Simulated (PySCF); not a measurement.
C5H6O, SMILES C#CCC(C)=O. Atoms are numbered in the order given.

```xyz
12

C      2.1843     1.0664     0.9785
C      1.4882     0.2468     0.4124
C      0.6410    -0.7171    -0.2674
C     -0.8537    -0.3583    -0.4191
C     -1.4189     0.6799     0.5102
O     -1.5130    -0.9391    -1.2494
H      2.8055     1.7870     1.4774
H      1.0174    -0.9443    -1.2790
H      0.6564    -1.6816     0.2763
H     -2.5063     0.7440     0.3793
H     -1.1618     0.4462     1.5561
H     -0.9522     1.6557     0.2970
```
Charge 0, spin multiplicity 1.

Geometry: r2SCAN-D4/def2-SVP. One conformer was computed; it need not be the lowest.

Calculation: PBE/def2-TZVP (PySCF).

ESP charges are fitted to the potential on shells at 1.4 to 2.0 van der Waals radii. Atomic charges (e):

```json
[
 {"atom": "C1", "Mulliken": "-0.15", "IAO": "-0.25", "meta-Löwdin": "-0.23", "Löwdin": "-0.11", "ESP fit": "-0.63"},
 {"atom": "C2", "Mulliken": "-0.05", "IAO": "-0.03", "meta-Löwdin": "-0.04", "Löwdin": "-0.12", "ESP fit": "0.31"},
 {"atom": "C3", "Mulliken": "-0.25", "IAO": "-0.34", "meta-Löwdin": "-0.27", "Löwdin": "-0.22", "ESP fit": "-0.63"},
 {"atom": "C4", "Mulliken": "0.14", "IAO": "0.39", "meta-Löwdin": "0.38", "Löwdin": "-0.36", "ESP fit": "0.80"},
 {"atom": "C5", "Mulliken": "-0.33", "IAO": "-0.49", "meta-Löwdin": "-0.40", "Löwdin": "-0.27", "ESP fit": "-0.64"},
 {"atom": "O6", "Mulliken": "-0.23", "IAO": "-0.39", "meta-Löwdin": "-0.38", "Löwdin": "0.16", "ESP fit": "-0.51"},
 {"atom": "H7", "Mulliken": "0.16", "IAO": "0.20", "meta-Löwdin": "0.17", "Löwdin": "0.13", "ESP fit": "0.35"},
 {"atom": "H8", "Mulliken": "0.15", "IAO": "0.20", "meta-Löwdin": "0.16", "Löwdin": "0.17", "ESP fit": "0.21"},
 {"atom": "H9", "Mulliken": "0.15", "IAO": "0.20", "meta-Löwdin": "0.16", "Löwdin": "0.18", "ESP fit": "0.21"},
 {"atom": "H10", "Mulliken": "0.14", "IAO": "0.17", "meta-Löwdin": "0.14", "Löwdin": "0.13", "ESP fit": "0.17"},
 {"atom": "H11", "Mulliken": "0.14", "IAO": "0.17", "meta-Löwdin": "0.14", "Löwdin": "0.15", "ESP fit": "0.18"},
 {"atom": "H12", "Mulliken": "0.14", "IAO": "0.18", "meta-Löwdin": "0.15", "Löwdin": "0.15", "ESP fit": "0.19"}
]
```

**Question.** Give the Mayer and Wiberg (Löwdin basis) orders of the bonds. (Estimate from the structure and the level; the computed values follow.)

**Answer.** 
```csv
bond,Mayer,Wiberg
C1–C2,2.72,2.94
C2–C3,1.08,1.32
C3–C4,0.92,1.12
C4–C5,1.02,1.28
C4–O6,2.17,2.68
C1–H7,1.01,0.92
C3–H8,0.93,0.80
C3–H9,0.92,0.79
C5–H10,0.96,0.89
C5–H11,0.94,0.87
C5–H12,0.92,0.87
```
